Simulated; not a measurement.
Species: Rn XLVI. Configuration: [Kr] 4d5 (the NIST ground configuration). Method: Dirac Kohn-Sham, BP86, spin-unpolarised, spherical densities, finite nucleus; open shells fill j = l - 1/2 first; Fermi nuclear charge, rms radius 5.6915 fm; computed with a radial shooting solver on a logarithmic mesh with Libxc functionals.

Normalised radial functions P(r) = r R(r) (large component), r in bohr:

r	4p1/2
0.0005831	0.0238
0.0007413	0.0299
0.0009424	0.0376
0.001198	0.0475
0.001523	0.0604
0.001936	0.0773
0.002461	0.0996
0.003129	0.1293
0.003977	0.1688
0.005056	0.2209
0.006428	0.2888
0.008171	0.3755
0.01039	0.4822
0.01321	0.6060
0.01679	0.7361
0.02134	0.8486
0.02691	0.9021
0.03421	0.8437
0.04349	0.6079
0.05529	0.1606
0.07029	-0.4480
0.08936	-1.0318
0.1136	-1.2800
0.1444	-0.9001
0.1836	0.1194
0.2334	1.3322
0.2967	2.0392
0.3771	1.8573
0.4794	1.1006
0.6095	0.4120
0.7748	0.0899
0.985	0.0101

4p1/2: eigenvalue -2778.6 eV, 2 radial nodes at r = 0.0592, 0.179 bohr, <r> = 0.325 bohr, 90 % of the charge inside 0.465 bohr.

The run behind this needed 0.12 s of wall time on one thread (processor not recorded).
